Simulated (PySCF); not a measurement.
Job file and geometry (Å, from GFN2-xTB) of an NMR shielding run on `CC[Se]C[C@H](C)[SiH2]F`, C5H13FSeSi, PySCF 2.14.0, density-fitted response routines, GIAO PBE0/pcSseg-1 NMR shielding, non-relativistic, gas phase; density fitting, a coarse starting grid and PySCF grid level 2 are the driver's defaults:

```
$ OMP_NUM_THREADS=1 python probes_run.py task.json out

{"job": {"kind": "nmr", "xc": "PBE0", "basis": "pcSseg-1"}, "charge": 0, "multiplicity": 1}
C      3.293585     0.415826     0.053214
C      2.670389    -0.962412    -0.028925
Se     1.038199    -1.145421     1.061527
C     -0.190922    -0.189262    -0.176323
C     -1.482368     0.243746     0.494769
C     -2.270581    -0.965185     0.990144
Si    -2.512800     1.321865    -0.694246
F     -1.570717     2.549299    -1.152599
H      2.611357     1.179690    -0.314531
H      4.198889     0.450334    -0.550894
H      3.553861     0.655566     1.081725
H      3.352509    -1.723442     0.352135
H      2.389815    -1.219428    -1.052110
H      0.369542     0.674201    -0.537709
H     -0.382336    -0.868881    -1.010167
H     -1.213353     0.850611     1.368765
H     -3.176061    -0.655992     1.506473
H     -1.659173    -1.548097     1.682491
H     -2.549662    -1.610367     0.159575
H     -3.649489     1.933024    -0.025599
H     -2.829607     0.631267    -1.935783
```

**Question.** What does the program print?

**Answer.** 
```
coarse grid: 77080 points
cycle   1  E = -2988.1700903622  dE = -5.220e-01  |g| = 8.946e-01  |ddm| = 4.064e+00
cycle   2  E = -2988.1186960420  dE =  5.139e-02  |g| = 9.517e-01  |ddm| = 1.196e+00
cycle   3  E = -2988.2499765030  dE = -1.313e-01  |g| = 1.964e-01  |ddm| = 8.260e-01
cycle   4  E = -2988.2552614244  dE = -5.285e-03  |g| = 4.372e-02  |ddm| = 1.570e-01
cycle   5  E = -2988.2555728603  dE = -3.114e-04  |g| = 1.117e-02  |ddm| = 3.979e-02
cycle   6  E = -2988.2556025807  dE = -2.972e-05  |g| = 1.964e-03  |ddm| = 1.155e-02
cycle   7  E = -2988.2556033544  dE = -7.737e-07  |g| = 9.163e-04  |ddm| = 2.939e-03
final grid: 162480 points
cycle   8  E = -2988.2555879192  dE =  1.523e-07  |g| = 1.309e-03  |ddm| = 2.912e-03
cycle   9  E = -2988.2555873425  dE =  5.767e-07  |g| = 1.976e-03  |ddm| = 3.154e-03
cycle  10  E = -2988.2555883625  dE = -1.020e-06  |g| = 1.207e-04  |ddm| = 1.927e-03
cycle  11  E = -2988.2555883661  dE = -3.516e-09  |g| = 1.006e-05  |ddm| = 1.038e-04
cycle  12  E = -2988.2555883661  dE = -2.001e-11  |g| = 5.076e-06  |ddm| = 1.509e-05
converged SCF energy = -2988.2555883661

GIAO shielding tensors (ppm)
atom      isotropic    diamagn.    paramagn.     s11        s22        s33       span
  0 C      168.441     246.976     -78.535    146.344    171.840    187.139     40.795
  1 C      156.748     249.222     -92.474    143.796    153.010    173.437     29.641
  2 Se    1517.152    3000.557   -1483.406   1138.160   1451.477   1961.817    823.658
  3 C      149.190     252.595    -103.404    111.381    163.449    172.741     61.360
  4 C      160.842     251.767     -90.925    153.451    157.993    171.082     17.630
  5 C      172.697     247.118     -74.420    160.063    170.868    187.160     27.096
  6 Si     342.129     878.198    -536.069    298.171    331.532    396.683     98.511
  7 F      399.619     471.085     -71.465    367.860    399.340    431.658     63.798
  8 H       30.111      31.339      -1.228     24.581     31.097     34.655     10.075
  9 H       30.238      27.069       3.169     24.858     26.893     38.964     14.107
 10 H       30.384      29.536       0.848     25.965     28.644     36.542     10.577
 11 H       29.274      30.372      -1.098     22.231     27.854     37.738     15.507
 12 H       29.226      32.030      -2.804     22.918     28.424     36.335     13.417
 13 H       28.669      35.075      -6.407     20.289     31.634     34.083     13.794
 14 H       28.950      34.558      -5.608     22.836     29.083     34.931     12.095
 15 H       30.089      33.031      -2.942     26.396     29.276     34.595      8.199
 16 H       30.826      28.636       2.190     25.828     27.926     38.724     12.895
 17 H       30.175      30.451      -0.276     23.341     32.304     34.880     11.539
 18 H       31.186      30.230       0.956     27.744     28.314     37.500      9.756
 19 H       26.620      28.141      -1.522     22.780     25.122     31.956      9.176
 20 H       26.881      29.104      -2.223     23.552     25.592     31.499      7.948
```

Relativistic effects, spin–orbit coupling among them, are left out; they matter for Se and for the light atoms bonded to it.

Size and cost of the density-fitted run: 232 basis functions, 3 min wall time on 1 thread of an Intel Xeon, shared host; peak memory 1 GiB.
